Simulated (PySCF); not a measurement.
Species: C6H6N2.
Numbering: `[CH2:1]=[N:2][c:3]1[cH:4][cH:5][cH:6][cH:7][n:8]1` (hydrogens: H9, H10 on C1; H11 on C4; H12 on C5; H13 on C6; H14 on C7)

Theory: PBE0-D3(BJ)/def2-SVP geometry optimisation, gas phase (PySCF).

List the bond lengths, angles and torsions at this level.

```
  bond  length (Å)
 C1=N2       1.269
 N2–C3       1.408
 C3–C4       1.401
 C4–C5       1.390
 C5–C6       1.393
 C6–C7       1.396
 C7–N8       1.326
 C3–N8       1.333
 C1–H9       1.104
C1–H10       1.098
C4–H11       1.091
C5–H12       1.093
C6–H13       1.092
C7–H14       1.097
```

A selection of angles:
```
   angle  degrees
C1–N2–C3    118.6
N2–C3–C4    117.1
N2–C3–N8    120.5
C4–C3–N8    122.5
C3–C4–C5    118.7
C4–C5–C6    118.8
C5–C6–C7    118.1
C6–C7–N8    123.4
C3–N8–C7    118.6
```

Dihedral angles: C1–N2–C3–C4 -168° (antiperiplanar). The mirror-image conformer, all signs reversed, is as good.

Of the pairs four or more bonds apart, N8···H9 is among the closest relative to their van der Waals radii: 2.38 Å, 87 % of the sum of Bondi's values. The 6-membered ring C3–C4–C5–C6–C7–N8 has internal angles of 118.1° to 123.4° (sum 720°, against 720° for a flat polygon); it is planar, 0.00 Å rms from its mean plane, widest ring torsion 1°. The C–N distances run from 1.269 Å (C1=N2, drawn double) to 1.408 Å (N2–C3, drawn single), a spread of 0.139 Å.

Point group: C1 (no symmetry element, even within 0.4 Å). Not checked by PBE0-D3(BJ)/def2-SVP frequencies. One conformer, not necessarily the lowest.

On one thread, Arm Neoverse V2, no GPU, shared host, this took 70 s. That covers the optimisation of the geometry.
